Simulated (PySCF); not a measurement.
**Dipole polarisabilities along the 6p block, charge +1**

Calculated with PySCF 2.14 for the ground configurations, without spin-orbit coupling: coupled response for Hartree-Fock and DFT, finite fields for MP2 and CCSD(T), with Tl 5s2 5p6 5d10; Pb 5s2 5p6 5d10; Bi 5s2 5p6 5d10; Po 5s2 5p6 5d10; At 5s2 5p6 5d10; Rn 5s2 5p6 5d10 frozen. Mean α in bohr³, C₆ of like pairs in atomic units.

```json
{"species": "Tl⁺ [Xe] 4f14 5d10 6s2 (aug-cc-pVTZ-PP with one added diffuse shell each of d, f type with ECP60MDF, ECP)", "α UHF": "23.94", "α PBE": "19.92", "α PBE0": "20.63", "α MP2": "23.37", "α CCSD(T)": "23.03", "C₆ UHF": "186.8", "C₆ PBE": "154.8", "C₆ PBE0": "160.1"}
{"species": "Pb⁺ [Xe] 4f14 5d10 6s2 6p1 (aug-cc-pVTZ-PP with one added diffuse shell each of d, f type with ECP60MDF, ECP)", "α UHF": "28.89", "α PBE": "27.99", "α PBE0": "27.70", "α MP2": "28.78", "α CCSD(T)": "28.74", "C₆ UHF": "246.6", "C₆ PBE": "232.7", "C₆ PBE0": "231.5"}
{"species": "Bi⁺ [Xe] 4f14 5d10 6s2 6p2 (aug-cc-pVTZ-PP with one added diffuse shell each of d, f type with ECP60MDF, ECP)", "α UHF": "27.71", "α PBE": "28.05", "α PBE0": "27.51", "α MP2": "27.77", "α CCSD(T)": "27.83", "C₆ UHF": "253.1", "C₆ PBE": "253.0", "C₆ PBE0": "248.3"}
{"species": "Po⁺ [Xe] 4f14 5d10 6s2 6p3 (aug-cc-pVTZ-PP with one added diffuse shell each of d, f type with ECP60MDF, ECP)", "α UHF": "25.28", "α PBE": "26.11", "α PBE0": "25.52", "α MP2": "25.42", "α CCSD(T)": "25.50", "C₆ UHF": "239.5", "C₆ PBE": "246.6", "C₆ PBE0": "240.5"}
{"species": "At⁺ [Xe] 4f14 5d10 6s2 6p4 (aug-cc-pVTZ-PP with one added diffuse shell each of d, f type with ECP60MDF, ECP)", "α UHF": "23.69", "α PBE": "24.68", "α PBE0": "24.13", "α MP2": "24.02", "α CCSD(T)": "24.07", "C₆ UHF": "231.2", "C₆ PBE": "241.9", "C₆ PBE0": "235.8"}
{"species": "Rn⁺ [Xe] 4f14 5d10 6s2 6p5 (aug-cc-pVTZ-PP with one added diffuse shell each of d, f type with ECP60MDF, ECP)", "α UHF": "21.65", "α PBE": "22.62", "α PBE0": "22.14", "α MP2": "22.05", "α CCSD(T)": "22.10", "C₆ UHF": "215.2", "C₆ PBE": "226.6", "C₆ PBE0": "221.0"}
```

The values depend on the diffuse functions of the basis.
